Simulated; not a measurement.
Reactions of CH$_{6}$BFOSSi, SMILES `FCOB[SiH2]S`.

Program: an electronic-structure code. Geometries: PBE0-D4/def2-TZVP. ΔE: electronic, gas phase. CCSD(T)/CBS is the MP2 limit (def2-TZVPP, def2-QZVPP) plus CCSD(T) − MP2 in def2-TZVPP, frozen cores. This one scheme is used for every species. Each species was taken in one conformer, which may not be the lowest. Close contacts that the SMILES don't draw, and that count in the energies: Cl···B 2.14 Å in `S[SiH2]BCCl`.

Task: Order these by ΔE at CCSD(T)/CBS, lowest first. (Best estimate.)
A. `FCOB[SiH2]S` + NH₃ → `NBOCF` + `[SiH3]S`
B. `FCOB[SiH2]S` + H₂ → `BOCF` + `[SiH3]S`
C. `FCOB[SiH2]S` + H–F → `FB[SiH2]S` + `OCF`
D. `FCOB[SiH2]S` + NH₃ → `N[SiH2]S` + `BOCF`
E. `FCOB[SiH2]S` + `CCl` → `S[SiH2]BCCl` + `OCF`
F. `FCOB[SiH2]S` → `BOCF` + `[SiH]S`
G. `FCOB[SiH2]S` + `O[SiH3]` → `FCOBO[SiH3]` + `[SiH3]S`
H. `FCOB[SiH2]S` + CH₄ → `CB[SiH2]S` + `OCF`

Result: G (-1.68 eV), A (-1.46 eV), D (-0.77 eV), B (-0.42 eV), C (+0.01 eV), E (+1.12 eV), H (+1.33 eV), F (+1.44 eV).

Largest T1 diagnostic: 0.016, for `[SiH]S`.

Wall-clock times of runs on species here: PBE0-D4/def2-TZVP vibrational analysis (14 runs), 0.15 s to 2.7 min each. They ran on 2 to 4 threads of various AMD EPYC and Arm Neoverse processors (where recorded). Some shared hosts; development build.
